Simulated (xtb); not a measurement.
xtb input (GFN2-xTB):

```bash
xtb mol.xyz --gfn 2 --ohess tight --chrg 0 --uhf 0
```
mol.xyz:
```
5

F      0.79463501     0.43658559    -1.22955385
H     -0.18597694     0.44780585    -1.16217028
O     -0.52526486    -0.25535054     0.55781559
H     -0.28342468    -1.09114987     1.01514417
H      0.19804667     0.38700375     0.80087643
```

Output:

```
           -------------------------------------------------
          |                Calculation Setup                |
           -------------------------------------------------

molecular fragmentation (1/2 indicates fragments):
11222
# atoms in fragment 1/2:     2     3
 fragment masses (1/2) :       20.01       18.02
CMA distance (Bohr)    :   4.350
constraining FC (au)   :  0.0500

           -------------------------------------------------
          |                 G F N 2 - x T B                 |
           -------------------------------------------------

        Reference                      10.1021/acs.jctc.8b01176
      * Hamiltonian:
        H0-scaling (s, p, d)           1.850000    2.230000    2.230000
        zeta-weighting                 0.500000
      * Dispersion:
        s8                             2.700000
        a1                             0.520000
        a2                             5.000000
        s9                             5.000000
      * Repulsion:
        kExp                           1.500000    1.000000
        rExp                           1.000000
      * Coulomb:
        alpha                          2.000000
        third order                    shell-resolved
        anisotropic                    true
        a3                             3.000000
        a5                             4.000000
        cn-shift                       1.200000
        cn-exp                         4.000000
        max-rad                        5.000000

          ...................................................
          :                      SETUP                      :
          :.................................................:
          :  # basis functions                  11          :
          :  # atomic orbitals                  11          :
          :  # shells                            7          :
          :  # electrons                        16          :
          :  max. iterations                   250          :
          :  Hamiltonian                  GFN2-xTB          :
          :  restarted?                      false          :
          :  GBSA solvation                  false          :
          :  PC potential                    false          :
          :  electronic temp.          300.0000000     K    :
          :  accuracy                    1.0000000          :
          :  -> integral cutoff          0.2500000E+02      :
          :  -> integral neglect         0.1000000E-07      :
          :  -> SCF convergence          0.1000000E-05 Eh   :
          :  -> wf. convergence          0.1000000E-03 e    :
          :  Broyden damping             0.4000000          :
          :  net charge                          0          :
          :  unpaired electrons                  0          :
          ...................................................

[...]
 q only:       -0.478      -0.264       2.559       2.785       1.035      -2.082
  q+dip:       -0.768      -0.352       3.385       3.752       1.302      -2.617
   full:       -0.890      -0.335       3.526       3.866       1.339      -2.636

           -------------------------------------------------
          |                Geometry Summary                 |
           -------------------------------------------------

      molecular mass/u    :       38.0216303
   center of mass at/Å    :        0.1076648       0.1549299      -0.5703732
  moments of inertia/u·Å² :        0.1658037E+01   0.6206282E+02   0.6284318E+02
rotational constants/cm⁻¹ :        0.1016722E+02   0.2716221E+00   0.2682492E+00

 * 3 selected distances

     #   Z          #   Z                                           value/Å
     1   9 F        2   1 H                                       0.9590916 (min)
     3   8 O        4   1 H                                       0.9606808
     3   8 O        5   1 H                                       0.9607701 (max)

 * 2 distinct bonds (by element types)

   Z      Z             #   av. dist./Å        max./Å        min./Å
   1 H    8 O           2     0.9607254     0.9607701     0.9606808
   1 H    9 F           1     0.9590916     0.9590916     0.9590916

           -------------------------------------------------
          |               Frequency Printout                |
           -------------------------------------------------
 projected vibrational frequencies (cm⁻¹)
eigval :       -0.00    -0.00    -0.00     0.00     0.00     0.00
eigval :      242.57   261.59   361.04   739.08   786.34  1497.55
eigval :     3216.69  3619.76  3622.16
 reduced masses (amu)
   1: 10.06   2: 15.68   3: 17.53   4: 15.82   5: 17.35   6:  5.93   7:  7.40   8:  1.67
   9: 11.57  10:  1.71  11:  1.55  12:  2.19  13:  1.94  14:  1.58  15:  2.10
 IR intensities (km·mol⁻¹)
   1: 34.31   2:  6.47   3:  2.24   4:  0.62   5:  7.38   6: 41.24   7: 87.83   8:  1.21
   9:221.80  10:390.91  11:329.74  12:157.52  13:******  14: 14.73  15: 44.44
 Raman intensities (Ä⁴*amu⁻¹)
   1:  0.00   2:  0.00   3:  0.00   4:  0.00   5:  0.00   6:  0.00   7:  0.00   8:  0.00
   9:  0.00  10:  0.00  11:  0.00  12:  0.00  13:  0.00  14:  0.00  15:  0.00
 output can be read by thermo (or use thermo option).
 writing <g98.out> molden fake output.
 recommended (thermochemical) frequency scaling factor: 1.0
           -------------------------------------------------
          |             Thermodynamic Functions             |
           -------------------------------------------------

cs  symmetry found (for desy threshold:  0.10E+00) used in thermo

          ...................................................
          :                      SETUP                      :
          :.................................................:
          :  # frequencies                           9      :
          :  # imaginary freq.                       0      :
          :  linear?                             false      :
          :  only rotor calc.                    false      :
          :  symmetry                               cs      :
          :  rotational number                       1      :
          :  scaling factor                  1.0000000      :
          :  rotor cutoff                   50.0000000 cm⁻¹ :
          :  imag. cutoff                  -20.0000000 cm⁻¹ :
          :.................................................:

    mode    ω/cm⁻¹     T·S(HO)/kcal·mol⁻¹    T·S(FR)/kcal·mol⁻¹   T·S(vib)
   ------------------------------------------------------------------------
       1    242.57    -0.53188 ( 99.82%)    -0.58821 (  0.18%)    -0.53198
       2    261.59    -0.49229 ( 99.87%)    -0.56589 (  0.13%)    -0.49238
Note: The following floating-point exceptions are signalling: IEEE_DENORMAL
normal termination of xtb
   ------------------------------------------------------------------------

   temp. (K)  partition function   enthalpy   heat capacity  entropy
                                   cal/mol     cal/K/mol   cal/K/mol   J/K/mol
 298.15  VIB   2.58                  942.522      6.574      5.047
         ROT  0.614E+04              888.752      2.981     20.316
         INT  0.159E+05             1831.274      9.555     25.363
         TR   0.227E+27             1481.254      4.968     36.819
         TOT                        3312.5281    14.5228    62.1821   260.1697

       T/K    H(0)-H(T)+PV         H(T)/Eh          T*S/Eh         G(T)/Eh
   ------------------------------------------------------------------------
    298.15    0.527885E-02    0.379632E-01    0.295447E-01    0.841851E-02
   ------------------------------------------------------------------------

         :::::::::::::::::::::::::::::::::::::::::::::::::::::
         ::                  THERMODYNAMIC                  ::
         :::::::::::::::::::::::::::::::::::::::::::::::::::::
         :: total free energy         -10.301210882223 Eh   ::
         ::.................................................::
         :: total energy              -10.309629396766 Eh   ::
         :: zero point energy           0.032684368376 Eh   ::
         :: G(RRHO) w/o ZPVE           -0.024265853832 Eh   ::
         :: G(RRHO) contrib.            0.008418514543 Eh   ::
         :::::::::::::::::::::::::::::::::::::::::::::::::::::

optimized geometry written to: xtbopt.xyz

           -------------------------------------------------
          | TOTAL ENERGY              -10.309629396766 Eh   |
          | TOTAL ENTHALPY            -10.271666178829 Eh   |
          | TOTAL FREE ENERGY         -10.301210882223 Eh   |
          | GRADIENT NORM               0.000191821453 Eh/α |
          | HOMO-LUMO GAP              12.587990839514 eV   |
           -------------------------------------------------

------------------------------------------------------------------------
------------------------------------------------------------------------
 total:
 SCF:
 ANC optimizer:
 analytical hessian:
```
